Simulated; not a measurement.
C12H8ClI⁻ (relaxed from a model of dibenziodolium chloride, whose bonding it doesn't keep): single points at one geometry.

```yaml
crystal:
  periodic: [false, false, false]
  atoms:
    - {symbol: Cl, position_ang: [-2.726737, -0.162100, -0.536388]}
    - {symbol: C, position_ang: [-0.645295, 3.066638, -1.682081]}
    - {symbol: C, position_ang: [0.650100, 2.766648, -1.251887]}
    - {symbol: C, position_ang: [0.901254, 1.560935, -0.594327]}
    - {symbol: C, position_ang: [-0.127526, 0.638503, -0.347860]}
    - {symbol: C, position_ang: [-1.420077, 0.959357, -0.799805]}
    - {symbol: C, position_ang: [-1.685222, 2.162251, -1.459414]}
    - {symbol: I, position_ang: [-0.876026, 0.717140, 2.899627]}
    - {symbol: C, position_ang: [-0.079014, -0.847329, 1.713945]}
    - {symbol: C, position_ang: [0.211297, -2.066902, 2.333210]}
    - {symbol: C, position_ang: [0.754451, -3.110475, 1.579785]}
    - {symbol: C, position_ang: [1.009100, -2.932721, 0.217951]}
    - {symbol: C, position_ang: [0.715542, -1.710630, -0.388316]}
    - {symbol: C, position_ang: [0.162656, -0.645495, 0.343626]}
    - {symbol: H, position_ang: [-0.852640, 4.009322, -2.196538]}
    - {symbol: H, position_ang: [1.466763, 3.472473, -1.426299]}
    - {symbol: H, position_ang: [1.910690, 1.321132, -0.247183]}
    - {symbol: H, position_ang: [-2.703433, 2.375409, -1.793028]}
    - {symbol: H, position_ang: [0.015880, -2.199177, 3.399876]}
    - {symbol: H, position_ang: [0.978254, -4.064297, 2.066166]}
    - {symbol: H, position_ang: [1.435112, -3.746658, -0.375153]}
    - {symbol: H, position_ang: [0.904860, -1.564044, -1.455937]}
basis:
  gaussian: {orbitals: def2-TZVP, initial_orbitals: start.molden}
total_charge: -1
magnetization: {spin_polarized: true, initial_magnetization: 1}
hamiltonian: {xc: pbe, dispersion: d4}
scf: {omitted_lower_state_checks: [starts]}
output: {orbitals: {seedname: orbitals}}
```

The file start.molden holds the orbitals of an earlier run on this structure, at another level or in another basis.

```sh
$ dft run in.yaml --threads 4 --pin off --events-out ev --progress --plain --max-ram 9574MiB
```

Shortened log:

```
Functional definition: PBE
3135 factors; their error is unknown
mean field evaluation 1: about -33180.8487 eV, gradient 1.1e1 eV
mean field evaluation 2: about -33181.0964 eV, gradient 2.8e-1 eV
mean field evaluation 4: about -33181.0066 eV, gradient 5.6e-2 eV
mean field evaluation 8: about -33181.0076 eV, gradient 3.9e-4 eV
mean field evaluation 16: about -33181.0076 eV, gradient 1.4e-5 eV
mean field -33181.00755501 eV, -1219.3795367519 hartree, gradient 2.9e-6 eV, S^2 0.752558; 0 other end points of the search recorded, 0 dependent functions left out
reference -33181.00761866 eV, -1219.3795390911 hartree; 62, 61 occupied and 445, 446 virtual orbitals, 3135 factors
Total energy: -33182.04466255 eV, -1219.4176497509 hartree
Checks for a lower state left out: starts
```

It took 89 s on 4 threads of Arm Neoverse V1 on a shared host, peak host memory 4.4 GiB.

The first input with `gaussian: {orbitals: def2-TZVP}`, `hamiltonian: {xc: pbe0, dispersion: d4}` (abridged; 4.9 min):

```
Functional definition: PBE0
the host lacks memory for fits, so the integrals are decomposed
mean field evaluation 16: about -33183.4794 eV, gradient 1.5e-1 eV
mean field evaluation 32: about -33183.4938 eV, gradient 3.3e-4 eV
mean field -33183.49376695 eV, -1219.4709033555 hartree, gradient 2.9e-6 eV, S^2 0.757558
Total energy: -33184.39672608 eV, -1219.5040864913 hartree
Checks for a lower state left out: starts
```

Geometry: r2SCAN-D4/def2-SVP, that of the neutral singlet.

In the def2 sets I takes a core potential; there is no spin–orbit coupling. At PBE-D4/def2-TZVP, PBE0-D4/def2-TZVP the highest occupied level of the charge -1 doublet lies above zero (up to 2.12 eV). By energy differences it is unbound by 0.14 eV (vertical, against the charge 0 singlet, at PBE-D4/def2-TZVP) and held by the finite basis. At PBE-D4/def2-TZVP the gap within one spin of the charge -1 doublet nearly closes, so an electron or hole may be smeared out by delocalisation error.
